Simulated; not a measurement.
The arsenic ion As2+, configuration [Ar] 3d10 4s1.5 4p1.5 (fractional occupations, a model configuration). All-electron calculation, scalar-relativistic Kohn-Sham, exchange-only B88, spin-polarised, spherical densities, finite nucleus; open shells are filled with parallel spins first; Fermi nuclear charge, rms radius 4.0968 fm. Program: a radial shooting solver on a logarithmic mesh with Libxc functionals.

Local quantities along the radius. ELF = 1/(1 + alpha^2) is the electron localisation function; alpha = (tau - tau_W)/tau_unif compares the Pauli kinetic energy density with that of the uniform gas (summed over spins). tau is taken from the large components.

```
   r/bohr * ELF (the largest magnitude, 1, reaches the edge; | marks zero)
 0.002032 |                                                      *
 0.002347 |                                                      *
  0.00271 |                                                      *
  0.00313 |                                                      *
 0.003615 |                                                      *
 0.004175 |                                                      *
  0.00486 |                                                      *
 0.005613 |                                                      *
 0.006482 |                                                      *
 0.007486 |                                                      *
 0.008645 |                                                      *
 0.009984 |                                                      *
  0.01153 |                                                      *
  0.01332 |                                                      *
  0.01538 |                                                      *
  0.01776 |                                                      *
  0.02051 |                                                      *
  0.02369 |                                                     *
  0.02736 |                                                    *
   0.0316 |                                                   *
  0.03649 |                                               *
  0.04214 |                                         *
  0.04906 |                               *
  0.05666 |                     *
  0.06543 |                *
  0.07557 |               *
  0.08727 |                    *
   0.1008 |                            *
   0.1164 |                                    *
   0.1344 |                                         *
   0.1552 |                                           *
   0.1793 |                                         *
   0.2071 |                                  *
   0.2391 |                      *
   0.2762 |             *
   0.3189 |             *
   0.3683 |                     *
   0.4254 |                                *
   0.4952 |                                       *
   0.5719 |                                          *
   0.6605 |                                         *
   0.7628 |                                    *
    0.881 |                            *
    1.017 |                  *
    1.175 |           *
    1.357 |           *
    1.567 |                 *
     1.81 |                            *
     2.09 |                                    *
    2.414 |                                      *
    2.788 |                                  *
     3.22 |                        *
    3.718 |            *
    4.294 |   *
    4.999 |*
    5.773 *
    6.668 *
```

On this mesh the ELF has minima near r = 0.076, 0.32, 1.4 bohr, which separate the shells, and maxima near 0.16 (0.80), 0.57 (0.77), 2.4 (0.71).

Run time: the run behind this took 0.27 s of wall time on one thread (processor not recorded).
